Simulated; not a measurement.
The californium ion Cf4+, 94 electrons, occupied as [Rn] 5f8 (the NIST ground configuration). Calculated with a radial shooting solver on a logarithmic mesh with Libxc functionals: Dirac Kohn-Sham, AM05, spin-unpolarised, spherical densities, point nucleus; open shells fill j = l - 1/2 first.

Normalised radial functions P(r) = r R(r) (large component), r in bohr:

```
   r/bohr * 5d3/2, o 6s1/2, + 6p1/2 (the largest magnitude, 1.18, reaches the edge; | marks zero, & curves that meet)
0.0005102                             &o
0.0007923                             & o
  0.00123                             & o
 0.001895                             *+ o
 0.002942                             *+ o
 0.004568                             * +o
 0.007093                             * +o
  0.01101                             |& +
  0.01696                           o |*  +
  0.02634                        o    |   &
   0.0409                         o   | +    *
  0.06351                         +   | o         *
  0.09861                       +     |      o   *
   0.1531                         *  o| +
   0.2358           *       o         |       +
   0.3662                        +  * |     o
   0.5686                  +          |          o               *
   0.8828            o                |            +            *
    1.371      o                      |       *              +
    2.111                     o       |*         +
    3.278                            o* +
     5.09                             &
```

5d3/2: eigenvalue -179.78 eV, 2 radial nodes at r = 0.140, 0.379 bohr, <r> = 0.755 bohr, 90 % of the charge inside 1.10 bohr. 6s1/2: eigenvalue -99.583 eV, 5 radial nodes at r = 0.0136, 0.0571, 0.147, 0.322, 0.688 bohr, <r> = 1.27 bohr, 90 % of the charge inside 1.80 bohr. 6p1/2: eigenvalue -76.716 eV, 4 radial nodes at r = 0.0468, 0.139, 0.322, 0.715 bohr, <r> = 1.40 bohr, 90 % of the charge inside 1.99 bohr.

Timing: the run behind this took 0.17 s on one thread (processor not recorded).
